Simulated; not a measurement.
Reaction (cleavage of the Si–Ge bond): `[OH][GeH2][SiH3]` + `CCB(O)S` → `CCB(S)O[SiH3]` + `[OH][GeH3]`

Calculated with an electronic-structure code (gas phase, PBE0-D4/def2-TZVP geometries, no zero-point term in ΔE). CCSD(T)/CBS adds triple-zeta CCSD(T) − MP2 to the extrapolated MP2 energy (def2 sets, frozen cores). DFT in def2-TZVPP. For Ge outer-core shells are correlated without core-valence functions, which leaves a few kJ/mol of doubt a bond. Scalar relativity is left out up to krypton. Each species was taken in one conformer, which may not be the lowest.

`[OH][GeH2][SiH3]`:

Z-matrix (Å, degrees):
```
Ge
Si 1 2.389
O 1 1.791 2 109.9
H 1 1.536 2 113.0 3 115.2
H 1 1.546 2 111.3 3 -121.0
H 2 1.488 1 110.2 3 177.8
H 2 1.488 1 109.3 3 58.3
H 2 1.486 1 110.4 3 -61.5
H 3 0.960 1 112.4 2 -65.1
```

`CCB(O)S`:

```xyz
12

C     0.474    1.562    0.197
C     0.255    0.267   -0.577
B    -0.378   -0.906    0.252
O    -0.679   -0.710    1.562
S    -0.730   -2.543   -0.484
H    -0.467    1.950    0.593
H     0.917    2.335   -0.435
H     1.138    1.405    1.049
H    -0.383    0.450   -1.451
H     1.203   -0.088   -1.000
H    -1.063   -1.467    2.011
H    -0.287   -2.257   -1.717
```

`CCB(S)O[SiH3]`:

Cartesian coordinates in Å:
```
C 1.869 -0.414 0.964
C 0.465 -0.087 1.457
B -0.599 0.148 0.323
S -2.335 0.568 0.716
O -0.242 0.040 -0.980
Si -0.925 0.168 -2.475
H 2.268 0.391 0.343
H 2.561 -0.568 1.796
H 1.873 -1.320 0.354
H 0.484 0.803 2.099
H 0.095 -0.887 2.111
H -2.180 0.552 2.048
H -2.351 0.573 -2.376
H -0.819 -1.151 -3.143
H -0.162 1.185 -3.237
```

`[OH][GeH3]`:

```xyz
6

O     0.895    0.531    0.894
Ge   -0.133   -0.158   -0.389
H     0.423    0.652    1.721
H     0.796   -0.268   -1.600
H    -1.320    0.783   -0.672
H    -0.660   -1.540    0.046
```

Is it downhill or uphill in electronic energy at CCSD(T)/CBS, and by how much? (Best estimate.)

The program gave: Downhill: ΔE = -0.76 eV.

What do these levels give: r2SCAN-D4, ωB97X-V, PBE, r2SCAN, MP2/def2-TZVPP, CCSD/CBS(def2)? (Best estimate.)

Computed: r2SCAN-D4 -0.69, ωB97X-V -0.75, PBE -0.49, r2SCAN -0.68, MP2/def2-TZVPP -0.83, CCSD/CBS(def2) -0.78 eV.

Largest T1 diagnostic among the species: 0.012.

In def2-TZVPP, CCSD(T) changes the Hartree–Fock value by +0.23 eV (the triples alone add +0.03 eV) and MP2 changes it by +0.17 eV. The D4 term adds −0.05 eV with B3LYP and −0.03 eV with PBE0; it sums over pairs of atoms, weighted by their polarisabilities, and B3LYP, whose exchange is more repulsive, gets the larger term. From PBE to PBE0 (25 % exact exchange), in def2-TZVPP and without D4, ΔE moves by −0.09 eV.

B3LYP here is the variant with VWN-RPA as its local correlation; programs differ in this.

Wall times of runs on species here (6 to 15 atoms): PBE0-D4/def2-TZVPP single point (4 runs), 0.4 to 3.1 s each on 2 to 4 threads, plus one NVIDIA H100 GPU for one of the runs; wB97X-V/def2-TZVPP single point (4 runs), 1 to 9 s each on 2 to 4 threads, plus one NVIDIA H100 GPU for one of the runs; PBE0-D4/def2-TZVP relaxation (4 runs), 2.2 to 23 s each on 2 to 4 threads, plus one NVIDIA H100 GPU for one of the runs; PBE0-D4/def2-TZVP vibrational analysis (3 runs), 11 s to 3 min each on 2 to 4 threads. They ran on various AMD EPYC, Arm Neoverse and Intel Xeon processors (where recorded). Some hosts and some GPUs were shared, so the times are rough. The program was a development build.
